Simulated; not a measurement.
Dipole-allowed excitations along the series with 86 electrons in [Rn]. All-electron calculation, scalar-relativistic Kohn-Sham, LB94 model potential, spin-unpolarised, spherical densities, finite nucleus; Fermi nuclear charge, rms radius of each element as measured or else 0.836 A^(1/3) + 0.57 fm. Program: a radial shooting solver on a logarithmic mesh with Libxc functionals. Time-dependent linear response with the Hartree and adiabatic LDA kernel, continuum included through the Sternheimer equations, no spin-orbit coupling, so fine structure and intercombination lines are absent. Lines are the poles of the dipole polarisability below minus the highest occupied eigenvalue, found on a grid refined at the orbital gaps; the lowest seven at most are given, and weak or close lines can be missed. The first line takes the name of the lowest orbital gap if no other gap lies below it; otherwise a line is named after a gap within 0.6 % of it, if that gap stands alone.

| species | -e(HOMO) (eV) | lowest orbital gap (eV) | first line (eV) | f | strongest line (eV) | its f | static alpha (bohr^3) |
|---|---|---|---|---|---|---|---|
| Rn | 12.312 | 6p-7s 7.915 | 8.010 (6p-7s) | 0.496 | 10.554 (unassigned) | 1.04 | 32.80 |
| Fr+ | 22.723 | 6p-7s 12.034 | 12.152 (6p-7s) | 0.523 | 15.643 (unassigned) | 3.49 | 19.90 |
| Ra2+ | 34.563 | 6p-7s 16.390 | 16.509 (6p-7s) | 0.463 | 20.086 (unassigned) | 4.78 | 13.64 |

Cost: 3 timed runs behind this took 13 to 20 s of wall time each, on one thread (processor not recorded).
